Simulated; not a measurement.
Results of a calculation; reference values are marked as such.
Dispersion coefficients C6 (hartree bohr^6) between ground-configuration atoms and ions, from the Casimir-Polder integral (3/pi) of alpha_A(iw) alpha_B(iw). Code: a radial shooting solver on a logarithmic mesh with Libxc functionals. Model: non-relativistic Kohn-Sham, LB94 model potential, spin-polarised, spherical densities, point nucleus; open shells are filled with parallel spins first (spin-orbit coupling, left out, can overturn this in heavy ions). Response by self-consistent Sternheimer equations with the Hartree and adiabatic LDA kernel. For heavy and open-shell atoms this level of theory can miss by tens of per cent.

C6      Cl     Be    Te+    Br+      B      O    Mo+    Co+
Cl   94.26
Be   132.5  250.3
Te+  134.0  193.6  191.2
Br+  84.35  114.1  119.6  75.97
B    92.26  152.5  133.0  80.77  98.78
O    36.59  47.58  51.79  33.18  34.22  14.63
Mo+  104.5  149.6  149.1  93.71  102.8  40.83  116.9
Co+  47.16  63.27  67.14  42.76  44.72  18.87  53.00  24.55

Static polarisabilities (bohr^3): Cl ([Ne] 3s2 3p5) 14.92, Be ([He] 2s2) 42.88, Te+ ([Kr] 4d10 5s2 5p3) 22.63, Br+ ([Ar] 3d10 4s2 4p4) 12.33, B ([He] 2s2 2p1) 21.12, O ([He] 2s2 2p4) 5.003, Mo+ ([Kr] 4d5) 18.16, Co+ ([Ar] 3d8) 7.100. The combination rule 2 Ca Cb / ((alpha_b/alpha_a) Ca + (alpha_a/alpha_b) Cb) gives 104.6 for Mo+-Cl, against 104.5 from the integral.

Cost: 8 timed runs behind this took 0.12 to 2.8 s of wall time each (median 0.59 s), on one thread (processor not recorded).
